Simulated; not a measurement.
Consider the formal exchange of groups at a B–Br bond: `BrB1CN1` + CH₄ → `CB1CN1` + HBr.

Calculated with an electronic-structure code (gas phase, PBE0-D4/def2-TZVP geometries, no zero-point term in ΔE). CBS: MP2 limit from def2 TZ/QZ plus the TZ coupled-cluster correction, frozen cores. This one scheme is used for every species. Functionals use def2-TZVPP. For Br outer-core shells are correlated without core-valence functions, which leaves a few kJ/mol of doubt a bond. Scalar relativity is left out up to krypton.

```json
{"level": "BHLYP", "ΔE (kJ/mol)": "64.6"}
{"level": "CCSD/def2-SVP", "ΔE (kJ/mol)": "66.5"}
{"level": "SCS-MP2/def2-TZVPP", "ΔE (kJ/mol)": "72.5"}
{"level": "CCSD(T)/def2-TZVPP", "ΔE (kJ/mol)": "68.3"}
```

Q: What does CCSD(T)/CBS give? (An estimate is asked.)

A: Computed: +68.3 kJ/mol. The listed levels differ from it by -3.7, -1.8, 4.2, 0.0 kJ/mol.

Largest T1 diagnostic among the species: 0.012.

Leaving LDA and LC-ωPBE aside and taking each functional with its dispersion term where it has one, the values, not all of them listed here, spread over 5.9 kJ/mol, from CAM-B3LYP-D4 to PBE-QIDH. LDA lies −6.2 kJ/mol from PBE without D4.

CCSD(T)/CBS has its own doubt, a few kJ/mol and more with outer-core shells, so smaller differences from it don't rank the levels.

Wall times of runs on species here (2 to 10 atoms): PBE0-D4/def2-TZVPP single point (4 runs), 0.25 to 2.8 s each; PBE0-D4/def2-TZVP vibrational analysis (4 runs), 1.7 s to 2 min each. They ran on 2 threads of various AMD EPYC and Arm Neoverse processors (where recorded). Some hosts were shared, and the program was a development build.
